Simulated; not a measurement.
Calculated with an electronic-structure code (gas phase, PBE0-D4/def2-TZVP geometries, no zero-point term in ΔE). CCSD(T)/CBS is the MP2 limit (def2-TZVPP, def2-QZVPP) plus CCSD(T) − MP2 in def2-TZVPP, frozen cores. This one scheme is used for every species. DFT in def2-TZVPP. Elements past krypton have def2 core potentials. For Sn outer-core shells are correlated without core-valence functions, which leaves a few kJ/mol of doubt a bond. Each species was taken in one conformer, which may not be the lowest.

Consider the ligand exchange at the Sn–C bond: `[CH3][SnH]([OH])[OH]` + CH₃OH → `C[O][SnH]([OH])[OH]` + CH₄.

CCSD(T)/CBS gives -41.2 kJ/mol.

**Question.** Another level gave -44.6 kJ/mol. Which?
A. B97M-V/def2-TZVPP
B. PBE0/def2-TZVPP
C. HF/def2-TZVPP
D. RPA@PBE/def2-TZVPP

**Answer.** C. HF/def2-TZVPP -44.6, PBE0 -34.1, RPA@PBE/def2-TZVPP -39.4, B97M-V -50.8 kJ/mol.

Largest T1 diagnostic among the species: 0.014.

In def2-TZVPP, CCSD(T) changes the Hartree–Fock value by +5.1 kJ/mol (the triples alone add −1.4 kJ/mol) and MP2 changes it by +5.3 kJ/mol. The D4 term adds −3.0 kJ/mol with B3LYP and −1.8 kJ/mol with PBE0; it sums over pairs of atoms, weighted by their polarisabilities, and B3LYP, whose exchange is more repulsive, gets the larger term. From PBE to PBE0 (25 % exact exchange), in def2-TZVPP and without D4, ΔE moves by +3.3 kJ/mol.

B3LYP here is the variant with VWN-RPA as its local correlation; programs differ in this.

CCSD(T)/CBS has its own doubt, a few kJ/mol and more with outer-core shells, so smaller differences from it don't rank the levels.

Wall times of runs on species here (5 to 11 atoms): PBE0-D4/def2-TZVPP single point (4 runs), 0.25 to 2.2 s each on 2 to 4 threads; MP2/def2-QZVPP single point (2 runs), 15 s each on 4 threads; CCSD(T)/def2-QZVPP single point (2 runs), 4.8 to 87 s each on 2 threads; CCSD(T)/def2-TZVPP single point (4 runs), 0.55 s to 2.4 min each on 2 to 4 threads. The processor was Intel Xeon Platinum 8581C (where recorded). Some hosts were shared with other jobs. The program was a development build.
